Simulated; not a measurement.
Program: an electronic-structure code. Geometries: PBE0-D4/def2-TZVP. ΔE: electronic, gas phase. CCSD(T)/CBS is the MP2 limit (def2-TZVPP, def2-QZVPP) plus CCSD(T) − MP2 in def2-TZVPP, frozen cores. DFT in def2-TZVPP. B3LYP here is the variant with VWN-RPA as its local correlation; programs differ in this. HSE06 is defined as in plane-wave codes. For Ge outer-core shells are correlated without core-valence functions, which leaves a few kJ/mol of doubt a bond. Scalar relativity is left out up to krypton. One conformer a species, not always the lowest.

Consider the ligand exchange at a Ge–N bond: `CC[NH][GeH3]` + `O[SiH](F)S` → `O[SiH](F)[S][GeH3]` + `CCN`.

`CC[NH][GeH3]`:

Cartesian coordinates in Å:
```
C 0.259 -0.974 1.745
C -0.177 -0.681 0.323
N 0.335 0.601 -0.130
Ge -0.296 1.280 -1.718
H 1.349 -1.038 1.812
H -0.151 -1.926 2.092
H -0.074 -0.182 2.418
H -1.271 -0.639 0.282
H 0.123 -1.518 -0.328
H 1.344 0.638 -0.061
H 0.464 2.588 -1.986
H -1.801 1.534 -1.533
H -0.105 0.316 -2.916
```

`O[SiH](F)S`:

Cartesian coordinates in Å:
```
O -0.930 -0.817 -1.112
Si -0.229 -0.276 0.249
F -1.077 0.880 0.946
S 1.671 0.541 -0.236
H -0.934 -0.248 -1.884
H -0.195 -1.410 1.184
H 1.695 1.331 0.852
```

`O[SiH](F)[S][GeH3]`:

```xyz
10

O    -0.608    1.235    0.965
Si    0.946    0.733    0.902
F     1.129   -0.396    2.017
S     1.332    0.015   -1.031
Ge   -0.630   -1.003   -1.401
H    -1.015    1.329    1.829
H     1.920    1.792    1.229
H    -1.060   -1.768   -0.144
H    -0.335   -1.970   -2.555
H    -1.679    0.034   -1.811
```

`CCN`:

```xyz
10

C    -0.136   -0.943   -0.493
C     0.581    0.190    0.226
N    -0.245    1.328    0.594
H     0.549   -1.760   -0.737
H    -0.582   -0.591   -1.428
H    -0.939   -1.353    0.126
H     1.401    0.560   -0.397
H     1.049   -0.193    1.139
H    -1.003    1.031    1.199
H    -0.675    1.731   -0.230
```

Question: Is it downhill or uphill in electronic energy at CCSD(T)/CBS, and by how much? (Best estimate.)

Answer: Computed: Downhill: ΔE = -49.9 kJ/mol.

Question: What do these levels give: LDA (SPW92), r2SCAN-D4, PBE0-D4, HSE06-D4, ωB97X-V, B2PLYP, PBE0, B3LYP, r2SCAN0, LC-ωPBE, CCSD/def2-SVP, MP2/def2-TZVPP? (Estimate.)

Answer: The calculation gave: LDA (SPW92) -49.8, r2SCAN-D4 -54.2, PBE0-D4 -57.2, HSE06-D4 -57.2, ωB97X-V -50.9, B2PLYP -48.6, PBE0 -55.2, B3LYP -48.9, r2SCAN0 -55.3, LC-ωPBE -50.5, CCSD/def2-SVP -46.8, MP2/def2-TZVPP -49.4 kJ/mol.

Question: What do rigid-rotor, harmonic-oscillator terms from PBE0-D4/def2-TZVP frequencies (298.15 K, 1 bar) make of the CCSD(T)/CBS value? (Best estimate.)

Answer: The calculation gave: ΔZPE = +9.0 kJ/mol, ΔH = -40.7 kJ/mol, ΔS = -1 J/(mol·K), ΔG = -40.4 kJ/mol. Modes under 50 cm⁻¹ make the entropy rough.

Largest T1 diagnostic among the species: 0.012.

Leaving LDA and LC-ωPBE aside and taking each functional with its dispersion term where it has one, the values, not all of them listed here, spread over 9.1 kJ/mol, from HSE06-D4 to CAM-B3LYP-D4. LDA lies +3.8 kJ/mol from PBE without D4. The D4 term adds −3.7 kJ/mol with B3LYP and −1.9 kJ/mol with PBE0; it sums over pairs of atoms, weighted by their polarisabilities, and B3LYP, whose exchange is more repulsive, gets the larger term.

Wall-clock times of runs on species here (7 to 13 atoms): CCSD(T)/def2-SVP single point (4 runs), 1.2 to 7 s each on 2 to 4 threads, plus one NVIDIA H100 GPU for one of the runs; PBE0-D4/def2-TZVPP single point (4 runs), 1.2 to 4.8 s each on 2 to 4 threads; r2SCAN-D4/def2-TZVPP single point (4 runs), 2 to 9.5 s each on 2 to 4 threads; wB97X-V/def2-TZVPP single point (4 runs), 3.1 to 11 s each on 2 to 4 threads; PBE0-D4/def2-TZVP relaxation (4 runs), 7.5 to 55 s each on 2 to 4 threads, plus one NVIDIA H100 GPU for one of the runs; PBE0-D4/def2-TZVP vibrational analysis (4 runs), 47 s to 2.3 min each on 2 to 4 threads, plus one NVIDIA H100 GPU for one of the runs. They ran on various AMD EPYC, Arm Neoverse and Intel Xeon processors (where recorded). Some hosts and some GPUs were shared, and the program was a development build.
